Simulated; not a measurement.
Gas-phase electronic energies from the program, PBE0-D4/def2-TZVP geometries. CCSD(T)/CBS adds triple-zeta CCSD(T) − MP2 to the extrapolated MP2 energy (def2 sets, frozen cores). This one scheme is used for every species. DFT in def2-TZVPP. For Ge outer-core shells are correlated without core-valence functions, which leaves a few kJ/mol of doubt a bond. Scalar relativity is left out up to krypton.

`[F][Ge]1([SiH3])[BH][CH2]1` → `[F][GeH]1[BH][CH2]1` + `[SiH2]`  (silylene loss)

```json
{"level": "LDA (SPW92)", "ΔE (kJ/mol)": "295.3", "difference from CCSD(T)/CBS": "33.2"}
{"level": "PBE-D4", "ΔE (kJ/mol)": "273.4", "difference from CCSD(T)/CBS": "11.3"}
{"level": "revPBE-D4", "ΔE (kJ/mol)": "267.0", "difference from CCSD(T)/CBS": "4.9"}
{"level": "r2SCAN0-D4", "ΔE (kJ/mol)": "284.2", "difference from CCSD(T)/CBS": "22.1"}
{"level": "CAM-B3LYP-D4", "ΔE (kJ/mol)": "261.8", "difference from CCSD(T)/CBS": "-0.3"}
{"level": "r2SCANh", "ΔE (kJ/mol)": "281.7", "difference from CCSD(T)/CBS": "19.6"}
{"level": "MP2/def2-SVP", "ΔE (kJ/mol)": "258.3", "difference from CCSD(T)/CBS": "-3.8"}
{"level": "CCSD/def2-SVP", "ΔE (kJ/mol)": "234.9", "difference from CCSD(T)/CBS": "-27.2"}
{"level": "CCSD/def2-TZVPP", "ΔE (kJ/mol)": "247.7", "difference from CCSD(T)/CBS": "-14.4"}
{"level": "CCSD/CBS(def2)", "ΔE (kJ/mol)": "256.0", "difference from CCSD(T)/CBS": "-6.1"}
{"level": "CCSD(T)/CBS", "ΔE (kJ/mol)": "262.1", "difference from CCSD(T)/CBS": "0"}
```

Largest T1 diagnostic among the species: 0.014.

From PBE to PBE0 (25 % exact exchange), in def2-TZVPP and without D4, ΔE moves by +5.8 kJ/mol. Leaving LDA and LC-ωPBE aside and taking each functional with its dispersion term where it has one, the values, not all of them listed here, spread over 32.5 kJ/mol, from BLYP-D4 to r2SCAN-D4. LDA lies +30.5 kJ/mol from PBE without D4.

CCSD(T)/CBS has its own doubt, a few kJ/mol and more with outer-core shells, so smaller differences from it don't rank the levels.

Wall-clock times of runs on species here (3 to 11 atoms): BLYP-D4/def2-TZVPP single point (3 runs), 0.25 to 2.5 s each; PBE-D4/def2-TZVPP single point (3 runs), 0.3 to 2.5 s each; r2SCAN-D4/def2-TZVPP single point (3 runs), 0.55 to 4.7 s each; r2SCAN0-D4/def2-TZVPP single point (3 runs), 0.5 to 4.7 s each; PBE0-D4/def2-TZVP relaxation (3 runs), 1.3 to 37 s each; PBE0-D4/def2-TZVP vibrational analysis (3 runs), 0.9 s to 2.2 min each. They ran on 2 to 4 threads of Arm Neoverse V2 or Intel Xeon Platinum 8488C (where recorded). Some hosts were shared with other jobs. The program was a development build.
